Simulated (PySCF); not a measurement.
## Telling isomers of C₄H₆ClF₃Si apart by NMR

PySCF 2.14.0 with density-fitted response routines calculation with NMR shieldings at PBE0/pcSseg-1/GIAO and coordinates at the GFN2-xTB level; no solvent model, relativity neglected, averaged over atoms made equivalent by symmetry, fast rotation or ring inversion, one computed conformer.

Scale: TMS for 1H (σ = 31.72 ppm), 13C (σ = 186.93 ppm) (reference shieldings calculated alike). Splittings of carbon signals by F and P are missing where no couplings were computed. Where no couplings were computed, multiplicities follow the n + 1 count of equivalent neighbours, and m marks all less simple cases (inequivalent or close neighbours, rings, F or P nearby). Shifts are as computed. Against solution values, carbons near 30 ppm lie about +3 ppm off and those near 130 ppm about +5 ppm; carbons on Cl a further +6 ppm. Of 1309 compounds with measured shifts, 239 miss one by over three times the rms of a fit or turn the order of signals round; such compounds aren't used in these exercises. Carbons bonded to Cl come out too deshielded.

(1) Tabulate the signals of `FC(F)(F)[C@@H]1CC[Si@@H]1Cl`, `FC(F)(F)[Si@H]1C[C@@H](Cl)C1` and their relative energies.

(2) What is the quickest way to tell FC(F)(F)[C@@H]1CC[Si@@H]1Cl from FC(F)(F)[Si@H]1C[C@@H](Cl)C1?

Answers

(1) 
| SMILES | carbon types | δC | δH | E rel. (kcal/mol) |
| --- | --- | --- | --- | --- |
| FC(F)(F)[C@@H]1CC[Si@@H]1Cl | 1×C 1×CH 2×CH2 | 138.2, 45.1, 25.0, 18.3 | 5.65 (m, 1H), 2.62 (m, 1H), 2.33 (m, 1H), 2.18 (m, 1H), 2.08 (m, 1H), 1.84 (m, 1H) | 0.0 |
| FC(F)(F)[Si@H]1C[C@@H](Cl)C1 | 1×C 1×CH 2×CH2 | 138.1, 55.8, 30.6 | 4.70 (m, 1H), 4.37 (m, 1H), 2.34 (m, 2H), 2.28 (m, 2H) | 37.3 |

Energies are electronic energies at PBE0/pcSseg-1 on these geometries, without zero-point or thermal terms, each for the one conformer computed, which needn't be the lowest.

(2) Count the carbon signals: 4 against 3. The first has an sp3 CH2 in a ring at 18.3 ppm, the second an sp3 CH bonded to Cl at 55.8 ppm. Their most deshielded carbons lie at 138.2 and 138.1 ppm. In the proton spectra the most deshielded non-exchanging signals are 5.65 (m, 1H) and 4.70 (m, 1H).

Timing: of two timed runs behind this (PBE0/pcSseg-1 NMR shielding; inputs of 15 atoms), the shorter took 73 s of wall time and the longer 74 s, on one thread of Arm Neoverse N1. The hosts were shared with other jobs.
